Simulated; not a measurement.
Neutral livermorium, configuration [Rn] 5f14 6d10 7s2 7p4 (a chosen configuration; the ground configuration is not known).

All-electron calculation, scalar-relativistic Kohn-Sham, SCAN, spin-polarised, spherical densities, finite nucleus; open shells are filled with parallel spins first (spin-orbit coupling, left out, can overturn this in heavy ions); meta-GGA in the generalised Kohn-Sham scheme; Fermi nuclear charge, rms radius 6.12 fm (estimated from 0.836 A^(1/3) + 0.57 fm). Program: a radial shooting solver on a logarithmic mesh with Libxc functionals.

Energy parts (eV):
total: -1405550.41
kinetic: 1924782.39
electron-nucleus: -3803207.29
Hartree: 492777.09
exchange-correlation: -19902.60

Orbitals (lengths in bohr, moments of r in powers of bohr; r(max) is where P^2 peaks):
| orbital | occ. | eigenvalue (eV) | r(max) | <1/r> | <r> | <r^2> |
|---|---|---|---|---|---|---|
| 1s up | 1 | -212195.5 | 0.004745 | 206.4 | 0.009131 | 0.0001233 |
| 1s down | 1 | -212195.5 | 0.004745 | 206.4 | 0.009131 | 0.0001233 |
| 2s up | 1 | -44055.57 | 0.03185 | 48.70 | 0.03840 | 0.001782 |
| 2s down | 1 | -44055.55 | 0.03185 | 48.70 | 0.03840 | 0.001782 |
| 2p up | 3 | -32174.44 | 0.03031 | 32.98 | 0.03965 | 0.001943 |
| 2p down | 3 | -32174.42 | 0.03031 | 32.98 | 0.03965 | 0.001943 |
| 3s up | 1 | -11940.01 | 0.09297 | 17.14 | 0.1008 | 0.01170 |
| 3s down | 1 | -11939.99 | 0.09297 | 17.14 | 0.1008 | 0.01170 |
| 3p up | 3 | -8781.603 | 0.1029 | 12.94 | 0.1118 | 0.01455 |
| 3p down | 3 | -8781.584 | 0.1029 | 12.94 | 0.1118 | 0.01455 |
| 3d up | 5 | -7004.521 | 0.08575 | 11.53 | 0.1037 | 0.01255 |
| 3d down | 5 | -7004.503 | 0.08575 | 11.53 | 0.1037 | 0.01255 |
| 4s up | 1 | -3491.452 | 0.2067 | 7.444 | 0.2150 | 0.05223 |
| 4s down | 1 | -3491.433 | 0.2067 | 7.444 | 0.2150 | 0.05223 |
| 4p up | 3 | -2470.685 | 0.2344 | 5.911 | 0.2444 | 0.06785 |
| 4p down | 3 | -2470.671 | 0.2344 | 5.911 | 0.2444 | 0.06785 |
| 4d up | 5 | -1792.971 | 0.2376 | 5.259 | 0.2529 | 0.07348 |
| 4d down | 5 | -1792.953 | 0.2376 | 5.259 | 0.2529 | 0.07348 |
| 4f up | 7 | -1184.408 | 0.1999 | 4.879 | 0.2393 | 0.06589 |
| 4f down | 7 | -1184.386 | 0.1999 | 4.879 | 0.2393 | 0.06589 |
| 5s down | 1 | -945.8738 | 0.4103 | 3.528 | 0.4225 | 0.1995 |
| 5s up | 1 | -945.8699 | 0.4103 | 3.528 | 0.4224 | 0.1994 |
| 5p down | 3 | -604.5789 | 0.4752 | 2.843 | 0.4923 | 0.2716 |
| 5p up | 3 | -604.5244 | 0.4752 | 2.843 | 0.4922 | 0.2716 |
| 5d down | 5 | -353.4243 | 0.5205 | 2.439 | 0.5519 | 0.3445 |
| 5d up | 5 | -353.3781 | 0.5205 | 2.440 | 0.5519 | 0.3444 |
| 6s down | 1 | -190.1381 | 0.8022 | 1.640 | 0.8453 | 0.7950 |
| 6s up | 1 | -189.9303 | 0.8021 | 1.642 | 0.8442 | 0.7926 |
| 5f up | 7 | -126.3731 | 0.5648 | 2.022 | 0.6394 | 0.4723 |
| 5f down | 7 | -126.3473 | 0.5647 | 2.022 | 0.6395 | 0.4724 |
| 6p down | 3 | -94.7893 | 0.9755 | 1.253 | 1.054 | 1.238 |
| 6p up | 3 | -94.3992 | 0.9744 | 1.254 | 1.053 | 1.236 |
| 6d down | 5 | -26.6136 | 1.208 | 0.9233 | 1.401 | 2.234 |
| 6d up | 5 | -26.5580 | 1.213 | 0.9176 | 1.410 | 2.270 |
| 7s up | 1 | -21.8143 | 1.753 | 0.6451 | 2.005 | 4.525 |
| 7s down | 1 | -21.2015 | 1.752 | 0.6574 | 1.972 | 4.369 |
| 7p up | 3 | -6.0661 | 2.493 | 0.4183 | 2.983 | 10.12 |
| 7p down | 1 | -4.7182 | 2.442 | 0.4197 | 3.007 | 10.40 |

The highest occupied level is 7p down at -4.718 eV. The electron density at the nucleus is 5.914e+07 e/bohr^3 (large components only). Spin moment in Bohr magnetons: 2.

Run time: the run behind this took 0.57 s (wall time) on one thread (processor not recorded).
